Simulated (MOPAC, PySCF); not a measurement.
[Mo(=O)2(CH3)2], neutral singlet in the gas phase. 

Z-matrix (Å, degrees):
```
Mo
O 1 1.6978
O 1 1.6979 2 109.97
C 1 2.1155 2 108.37 3 -118.38
H 4 1.1046 1 112.48 2 59.57
H 4 1.1076 5 108.75 1 -120.32
H 4 1.1077 5 108.73 6 -119.59
C 1 2.1157 2 108.45 3 118.37
H 8 1.1046 1 112.49 2 -59.83
H 8 1.1077 9 108.74 1 -120.27
H 8 1.1077 9 108.73 10 -119.57
```
Charge 0, spin multiplicity 1.

All levels are single points at this geometry (TPSS-D3(BJ)/def2-SVP); Pople sets use spherical d functions. Orbital energies aren't observables, and empty levels follow the basis.

| level | HOMO (eV) | LUMO (eV) | gap (eV) | dipole (D) | vertical IE, Delta-SCF (eV) |
|---|---|---|---|---|---|
| PBE-D3(BJ)/def2-TZVP in PySCF | -7.26 | -3.66 | 3.60 | 3.29 | – |
| TPSSh-D3(BJ)/def2-TZVP in PySCF | -7.87 | -3.29 | 4.58 | 3.44 | – |
| B3LYP/6-311+G** (LANL2DZ on Mo) in PySCF | -8.47 | -3.44 | 5.03 | 3.59 | – |
| B3LYP/6-31G* (LANL2DZ on Mo) in PySCF | -8.22 | -3.15 | 5.07 | 3.40 | 10.40 |
| B3LYP/LANL2DZ in PySCF | -8.44 | -3.39 | 5.05 | 3.84 | – |
| BP86/6-31G* (LANL2DZ on Mo) in PySCF | -7.20 | -3.76 | 3.43 | 3.19 | – |
| M06-2X/6-31G* (LANL2DZ on Mo) in PySCF | -9.76 | -2.16 | 7.60 | 3.56 | – |
| PBE/6-31G* (LANL2DZ on Mo) in PySCF | -7.08 | -3.63 | 3.45 | 3.17 | 10.04 |
| SVWN5/6-31G* (LANL2DZ on Mo) in PySCF | -7.25 | -3.83 | 3.42 | 3.33 | 10.26 |
| HF/6-31G* (LANL2DZ on Mo) in PySCF | -11.78 | 0.31 | 12.09 | 4.22 | – |
| AM1 in MOPAC | -11.78 | -0.84 | 10.94 | 3.83 | – |
| PM6 in MOPAC | -10.33 | 0.22 | 10.56 | 4.42 | – |
| PM7 in MOPAC | -10.19 | 0.42 | 10.61 | 5.23 | – |
